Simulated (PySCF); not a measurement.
Species: TaCp2(SMe)2, C12H16S2Ta (doublet state).
Cartesian coordinates in Å at the PBE0-D3(BJ)/def2-SVP level; atoms count from 1:
```xyz
31
C12H16S2Ta angstrom
Ta    -0.1333    0.2667    0.2138
C     -0.6872   -0.8350    2.3453
C     -1.9015   -0.5262    1.6921
C     -1.9968    0.8929    1.6018
C     -0.8305    1.4564    2.1748
C     -0.0190    0.3764    2.6344
H     -0.3007   -1.8314    2.5456
H     -2.6377   -1.2461    1.3362
H     -2.8250    1.4518    1.1708
H     -0.6008    2.5164    2.2691
H      0.9648    0.4651    3.0883
C     -1.0819   -0.5973   -1.8082
C      0.1542   -0.0037   -2.1968
C      0.0641    1.3870   -1.9772
C     -1.2154    1.6746   -1.4429
C     -1.9310    0.4481   -1.3585
H     -1.3440   -1.6500   -1.8882
H      1.0303   -0.5369   -2.5579
H      0.8540    2.1159   -2.1411
H     -1.5805    2.6603   -1.1593
H     -2.9592    0.3270   -1.0236
S      1.8796    1.6421    0.5761
C      3.1707    1.1949   -0.6170
H      3.3411    0.1085   -0.6056
H      4.0917    1.7169   -0.3217
H      2.9098    1.5036   -1.6417
S      1.5011   -1.5777    0.2202
C      0.6113   -3.1010   -0.2170
H      1.2763   -3.9548   -0.0198
H      0.3364   -3.1250   -1.2831
H     -0.3024   -3.2303    0.3848
```

Computed, not measured: PBE0-D3(BJ)/def2-SVP geometry optimisation, gas phase, def2 core potentials past Kr in PySCF 2.14.0.

Take the most abundant isotopes and a rigid rotor. The values belong to one conformer.

Question: Give the principal moments of inertia and the rotational constants in MHz.

Answer: Ia = 968.88, Ib = 1069.01, Ic = 1091.85 u·Å²; 505379 MHz·u·Å²/I gives A = 521.6, B = 472.8, C = 462.9 MHz.

Question: Classify the top.

Answer: An asymmetric top; Ray's κ = -0.663.

Question: Is it planar, by Δ = Ic − Ia − Ib?

Answer: Not planar: Δ = Ic − Ia − Ib = -946.04 u·Å². For a rigid frame Δ = −2 Σ m c², so Σ m c² = 473.02 u·Å² lies off the ab plane: 66.23 from hydrogen and 406.79 from heavier atoms. The atom farthest from that plane is 3.42 Å away.

Question: Give the other two planar moments, Paa and Pbb, and the rms extents of the mass along the axes.

Answer: Paa = Σ m a² = (Ib + Ic − Ia)/2 = 595.99 and Pbb = Σ m b² = (Ia + Ic − Ib)/2 = 495.86 u·Å². With the mass M = 405.02 u, the rms extents √(P/M) along a, b and c are 1.21, 1.11, 1.08 Å.

Question: Predict some low-J microwave lines.

Answer: The dipole components are |μa| = 2.76 D, |μb| = 2.68 D, |μc| = 1.77 D. The squared components, which scale the intensities, stand as 1.00 : 0.94 : 0.41 (a : b : c). Some lines, for components of 0.1 D or more:

| type | branch | J(Ka,Kc) | MHz | lower level (cm⁻¹) |
| --- | --- | --- | --- | --- |
| a | R | 1(0,1) ← 0(0,0) | 936 | 0.000 |
| b | R | 1(1,1) ← 0(0,0) | 984 | 0.000 |
| c | R | 1(1,0) ← 0(0,0) | 994 | 0.000 |
| b | R | 2(0,2) ← 1(1,1) | 1821 | 0.033 |
| a | R | 2(1,2) ← 1(1,1) | 1861 | 0.033 |
| a | R | 2(0,2) ← 1(0,1) | 1870 | 0.031 |
| a | R | 2(1,1) ← 1(1,0) | 1881 | 0.033 |
| b | R | 2(1,2) ← 1(0,1) | 1910 | 0.031 |
| c | R | 2(1,1) ← 1(0,1) | 1940 | 0.031 |
| b | R | 2(2,1) ← 1(1,0) | 2028 | 0.033 |
| c | R | 2(2,0) ← 1(1,0) | 2029 | 0.033 |
| c | R | 2(2,1) ← 1(1,1) | 2038 | 0.033 |
| b | R | 2(2,0) ← 1(1,1) | 2039 | 0.033 |

Question: Estimate the classical rotational partition function at 10 K, 200 K and 500 K.

Answer: Point group C1, symmetry number σ = 1; q = (√π/σ)·√((kT/h)³/(ABC)), k/h = 20836.6 MHz/K: 15800 at 10 K, 1410000 at 200 K, 5580000 at 500 K.

For this open shell read J as N, the rotation without spin; fine and hyperfine splittings come on top. No frequency check. ⟨S²⟩ = 0.755 (exact for a doublet: 0.75). These are rigid-rotor constants of the computed structure; measured ground-state constants (B0) also hold zero-point vibration. A rigid rotor knows nothing of internal rotation, which can split or shift real lines.

Run time: the PBE0-D3(BJ)/def2-SVP geometry optimisation behind this (31 atoms in its input) took 43 min of wall time on one thread of Intel Xeon 6975P-C, with a peak memory of 2.5 GiB. The host was shared with other jobs, which can slow a run.
